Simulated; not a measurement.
The numbers below are computed, except where a source is named.
Species: Ce3+. Configuration: [Xe] 4f1. Level of theory: scalar-relativistic Kohn-Sham, PBE, spin-polarised, spherical densities, finite nucleus; open shells are filled with parallel spins first (spin-orbit coupling, left out, can overturn this in heavy ions); Fermi nuclear charge, rms radius 4.8771 fm (a radial shooting solver on a logarithmic mesh with Libxc functionals).

Local quantities along the radius. ELF = 1/(1 + alpha^2) is the electron localisation function; alpha = (tau - tau_W)/tau_unif compares the Pauli kinetic energy density with that of the uniform gas (summed over spins). tau is taken from the large components.

```
   r/bohr * ELF (the largest magnitude, 0.999, reaches the edge; | marks zero)
0.0008655 |                                                      *
 0.001145 |                                                      *
 0.001503 |                                                      *
 0.001989 |                                                      *
 0.002632 |                                                      *
 0.003482 |                                                      *
  0.00457 |                                                      *
 0.006047 |                                                      *
 0.008001 |                                                      *
  0.01059 |                                                     *
   0.0139 |                                                    *
  0.01839 |                                               *
  0.02433 |                                 *
  0.03193 |                   *
  0.04225 |                   *
   0.0559 |                                *
  0.07397 |                                        *
  0.09709 |                                  *
   0.1285 |                  *
     0.17 |                         *
   0.2249 |                                        *
   0.2952 |                                   *
   0.3906 |           *
   0.5168 |                            *
   0.6838 |                                        *
   0.8975 |                         *
    1.188 |               *
    1.571 |                                      *
    2.062 |                                          *
    2.729 |                        *
    3.611 |  *
    4.777 *
```

On this mesh the ELF has minima near r = 0.037, 0.15, 0.39, 1.0 bohr, which separate the shells, and maxima near 0.074 (0.75), 0.26 (0.75), 0.68 (0.75), 1.8 (0.79).

The run behind this took 0.29 s of wall time on one thread (processor not recorded).
